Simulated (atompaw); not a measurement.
Plane-wave convergence, PAW (atompaw) potential for Zn (Z = 30)

- Element: Zn
- Generator: atompaw 4.2.0.5
- Type: PAW
- Functional: PBEsol
- Relativity: scalar-relativistic
- Frozen core: [Ne]
- Valence charge: 20
- Reference configuration: 3s2 3p6 3d10 4s1.5 4p0 (charge +0.5)
- Partial waves: 3s (bound): rc 0.85 bohr; 4s (bound): rc 1.70 bohr; 3p (bound): rc 0.95 bohr; 4p (bound, empty): rc 1.70 bohr; 3d (bound): rc 1.70 bohr; 3d channel at 3.1 Ry: rc 1.70 bohr
- Local potential: ultrasoft scheme with l = 3 at 1 Ry, radius 1.20 bohr
- Core correction: smooth core density matched at 1.35 bohr
- Augmentation charge: besselshape compensation charge, radius 1.60 bohr; PAW radius 1.70 bohr; waves and projectors: modrrkj vanderbiltortho

The pseudo-atom Hamiltonian at the reference potential is diagonalised in spherical Bessel functions j_l(qr) that vanish at 20 bohr, with q² up to the cutoff. All-electron valence levels (Ry): 3s -9.8154, 4s -0.7244, 3p -6.4595, 4p -0.3088, 3d -1.0859.

Problem. How do the lowest levels (Ry) of each channel move with the cutoff, and are there ghosts?

Solution.

```json
{"cutoff (Ry)": "8", "s #1": "-4.1584", "s #2": "-0.5059", "p #1": "-0.3315", "p #2": "-0.0495", "d #1": "-0.0707", "f #1": "0.0371", "Σ f·Δε (mRy)": "58562.3"}
{"cutoff (Ry)": "21", "s #1": "-9.2694", "s #2": "-0.7224", "p #1": "-0.3445", "p #2": "-0.0514", "d #1": "-1.0370", "f #1": "0.0371", "Σ f·Δε (mRy)": "38274.5"}
{"cutoff (Ry)": "45", "s #1": "-9.8122", "s #2": "-0.7244", "p #1": "-6.2808", "p #2": "-0.3087", "d #1": "-1.0852", "f #1": "0.0371", "Σ f·Δε (mRy)": "1085.5"}
{"cutoff (Ry)": "70", "s #1": "-9.8146", "s #2": "-0.7244", "p #1": "-6.4544", "p #2": "-0.3088", "d #1": "-1.0858", "f #1": "0.0371", "Σ f·Δε (mRy)": "32.9"}
{"cutoff (Ry)": "120", "s #1": "-9.8154", "s #2": "-0.7244", "p #1": "-6.4588", "p #2": "-0.3088", "d #1": "-1.0859", "f #1": "0.0371", "Σ f·Δε (mRy)": "4.4"}
{"cutoff (Ry)": "230", "s #1": "-9.8154", "s #2": "-0.7244", "p #1": "-6.4594", "p #2": "-0.3088", "d #1": "-1.0859", "f #1": "0.0371", "Σ f·Δε (mRy)": "0.2"}
{"cutoff (Ry)": "400", "s #1": "-9.8154", "s #2": "-0.7244", "p #1": "-6.4595", "p #2": "-0.3088", "d #1": "-1.0859", "f #1": "0.0371", "Σ f·Δε (mRy)": "0.0"}
```

Result: no extra level below or beside the all-electron valence levels (s, p, d, f tested); 10 mRy is reached at 110 Ry and 1 mRy at 180 Ry.

The atompaw run behind this took 3.8 s of wall time on one thread (processor not recorded).
